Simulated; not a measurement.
Cn, configuration [Rn] 5f14 6d10 7s2 (a chosen configuration; the ground configuration is not known).

Calculated with a radial shooting solver on a logarithmic mesh with Libxc functionals: Dirac Kohn-Sham, exchange-only PBE, spin-unpolarised, spherical densities, finite nucleus; Fermi nuclear charge, rms radius 6.07 fm (estimated from 0.836 A^(1/3) + 0.57 fm).

Energy parts (hartree):
total: -47348.6663
kinetic: 67576.2524
electron-nucleus: -131130.5059
Hartree: 16901.4473
exchange: -695.8602

Orbitals (lengths in bohr, moments of r in powers of bohr; r(max) is where P^2 peaks; r(90%) holds 90 % of the orbital's charge):
| orbital | occ. | eigenvalue (hartree) | <r^2> | r(90%) | r(max) |
|---|---|---|---|---|---|
| 1s1/2 | 2 | -7031.451 | 0.0001411 | 0.0187 | 0.005281 |
| 2s1/2 | 2 | -1428.167 | 0.002001 | 0.0652 | 0.03464 |
| 2p1/2 | 2 | -1392.880 | 0.001285 | 0.0548 | 0.02255 |
| 2p3/2 | 4 | -994.4869 | 0.002433 | 0.0728 | 0.03458 |
| 3s1/2 | 2 | -382.2158 | 0.01324 | 0.159 | 0.09979 |
| 3p1/2 | 2 | -364.5650 | 0.01153 | 0.151 | 0.09065 |
| 3p3/2 | 4 | -268.3074 | 0.01750 | 0.184 | 0.1139 |
| 3d3/2 | 4 | -240.2333 | 0.01280 | 0.163 | 0.08610 |
| 3d5/2 | 6 | -223.7806 | 0.01432 | 0.171 | 0.09178 |
| 4s1/2 | 2 | -108.8301 | 0.05959 | 0.329 | 0.2211 |
| 4p1/2 | 2 | -100.1217 | 0.05770 | 0.326 | 0.2152 |
| 4p3/2 | 4 | -72.72356 | 0.08176 | 0.387 | 0.2578 |
| 4d3/2 | 4 | -59.08275 | 0.07760 | 0.383 | 0.2438 |
| 4d5/2 | 6 | -54.65657 | 0.08443 | 0.399 | 0.2547 |
| 4f5/2 | 6 | -36.75362 | 0.07233 | 0.381 | 0.2082 |
| 4f7/2 | 8 | -35.45238 | 0.07532 | 0.388 | 0.2128 |
| 5s1/2 | 2 | -27.98203 | 0.2307 | 0.639 | 0.4407 |
| 5p1/2 | 2 | -24.07923 | 0.2390 | 0.654 | 0.4444 |
| 5p3/2 | 4 | -16.24792 | 0.3355 | 0.774 | 0.5245 |
| 5d3/2 | 4 | -10.54056 | 0.3791 | 0.833 | 0.5421 |
| 5d5/2 | 6 | -9.43207 | 0.4133 | 0.870 | 0.5647 |
| 6s1/2 | 2 | -4.90108 | 0.9657 | 1.31 | 0.8750 |
| 6p1/2 | 2 | -3.50000 | 1.106 | 1.41 | 0.9184 |
| 5f5/2 | 6 | -2.71749 | 0.5755 | 1.06 | 0.6082 |
| 5f7/2 | 8 | -2.48545 | 0.6041 | 1.09 | 0.6207 |
| 6p3/2 | 4 | -1.89000 | 1.704 | 1.76 | 1.114 |
| 6d3/2 | 4 | -0.33596 | 3.280 | 2.55 | 1.347 |
| 7s1/2 | 2 | -0.31024 | 7.155 | 3.72 | 2.083 |
| 6d5/2 | 6 | -0.22008 | 4.045 | 2.86 | 1.436 |

The highest occupied level is 6d5/2 at -5.989 eV. Summed over all electrons, <r^2> = 79.91 bohr^2, which gives a Langevin (diamagnetic) susceptibility term of -63.3 x 10^-6 cm^3/mol. The density falls to 0.001 e/bohr^3 at r = 4.37 bohr. The electron density at the nucleus is 3.499e+07 e/bohr^3.

Timing: the run behind this took 0.19 s on one thread of Arm Neoverse V2. The host was shared with other jobs.
